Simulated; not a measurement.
Species: Ba V. Configuration: [Kr] 4d10 5s1 5p4 5d1 (not the ground configuration). Calculated with a radial shooting solver on a logarithmic mesh with Libxc functionals: scalar-relativistic Kohn-Sham, HCTH/407, spin-polarised, spherical densities, finite nucleus; open shells are filled with parallel spins first (spin-orbit coupling, left out, can overturn this in heavy ions); Fermi nuclear charge, rms radius 4.8378 fm.

Local quantities along the radius. ELF = 1/(1 + alpha^2) is the electron localisation function; alpha = (tau - tau_W)/tau_unif compares the Pauli kinetic energy density with that of the uniform gas (summed over spins). tau is taken from the large components.

r (bohr)	ELF	alpha
0.001598	0.999	0.02451
0.002131	0.999	0.02596
0.002842	0.999	0.02858
0.003791	0.999	0.03298
0.005016	0.998	0.04010
0.00669	0.997	0.05274
0.008923	0.994	0.07613
0.0119	0.985	0.1234
0.01587	0.950	0.2290
0.02117	0.812	0.4808
0.02824	0.498	1.005
0.03766	0.322	1.452
0.05023	0.460	1.083
0.067	0.704	0.6489
0.08864	0.726	0.6139
0.1182	0.460	1.084
0.1577	0.353	1.353
0.2103	0.657	0.7219
0.2805	0.745	0.5847
0.3741	0.321	1.455
0.499	0.334	1.412
0.6656	0.766	0.5525
0.8877	0.626	0.7723
1.184	0.262	1.677
1.579	0.530	0.9418
2.089	0.658	0.7204
2.787	0.266	1.660
3.717	0.021	6.802
4.957	0.001	37.95
6.612	0.000	427.3

On this mesh the ELF has minima near r = 0.038, 0.14, 0.43, 1.2 bohr, which separate the shells, and maxima near 0.077 (0.75), 0.24 (0.75), 0.67 (0.77), 1.8 (0.67).

Time and hardware: the run behind this took 0.48 s on one thread (processor not recorded).
